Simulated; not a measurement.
Q: Name a neutral molecule of C, F, N, Si and H with HOMO energy (ωB97M-V/def2-TZVPP) between -9.85 and -9.55 eV and LUMO energy (B3LYP/def2-TZVPP) between -0.20 and 0.10 eV (PBE0-D4/def2-TZVP geometry).

A: `F[Si@H]1N[C@@H]1[SiH3]` (-9.56 eV, -0.14 eV); `N[SiH2]CF` (-9.84 eV, 0.08 eV); `NC[SiH2]F` (-9.55 eV, 0.04 eV); `CC(F)[SiH2]N` (-9.65 eV, 0.06 eV); `N[SiH2]C(F)[SiH3]` (-9.73 eV, 0.01 eV); `F[SiH2]NC[SiH3]` (-9.84 eV, 0.00 eV). Other molecules can fit too; these were computed, each in one conformer that needn't be the lowest.

B3LYP here is the variant with VWN-RPA as its local correlation; programs differ in this.

Wall-clock times of runs on species here: PBE0-D4/def2-TZVP vibrational analysis (2 runs), 2.2 to 2.5 min each. They ran on 2 threads of Arm Neoverse V1 or Arm Neoverse V2. Shared hosts; development build.
